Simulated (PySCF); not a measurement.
[Pb(CH3)3]− at several levels of theory

Computed with PySCF 2.14.0 (density fitting, no spin-orbit coupling) at the geometry relaxed with PBE0:

```xyz
13
[Pb(CH3)3]− (singlet)
Pb    0.0000    0.0000   -1.2694
C     1.9649   -0.0862    0.0528
H     2.6264    0.7708   -0.1664
H     1.6983   -0.0584    1.1234
H     2.5302   -1.0147   -0.1436
C    -0.9078    1.7447    0.0528
H    -1.9807    1.8892   -0.1664
H    -0.7985    1.4999    1.1234
H    -0.3864    2.6986   -0.1436
C    -1.0571   -1.6585    0.0528
H    -0.6457   -2.6599   -0.1664
H    -0.8997   -1.4415    1.1234
H    -2.1439   -1.6839   -0.1436
```

| level | basis | state | HOMO (eV) | gap (eV) | charge on Pb1 (e) | dipole about the centre of mass (D) | largest force component (eV/Å) |
| --- | --- | --- | --- | --- | --- | --- | --- |
| PBE0 | Pb def2-SVP with ECP60, C def2-SVP, H def2-SVP | singlet | -0.28 | 5.78 | 0.14 | 1.83 | 0.00 |
| HF | the same | singlet | -2.28 | 10.25 | 0.36 | 1.99 | 0.28 |
| PBE0 | Pb def2-TZVP with ECP60, C def2-TZVP, H def2-TZVP | singlet | -0.55 | 5.07 | 0.49 | 2.18 | 0.31 |

Charges are Mulliken's, which hang on the basis. The relaxation used the grid (50, 194), these runs (75, 302) or, all-electron (x2c bases, spin-free X2C Hamiltonian), (99, 590).

**Question.** What does wB97X with Pb def2-SVP with ECP60, C def2-SVP, H def2-SVP give here?

**Answer.** state singlet, HOMO (eV) -2.31, gap (eV) 9.48, charge on Pb1 (e) 0.17, dipole about the centre of mass (D) 1.97, largest force component (eV/Å) 0.78. Time: 8.3 s on 2 threads of Arm Neoverse V1 (shared host), from an already converged density.

In the first row's basis the gap widens with exact exchange: 5.8 eV for PBE0 (a fixed share); 9.5 to 10.2 eV for wB97X, Hartree–Fock (rising or full at long range).
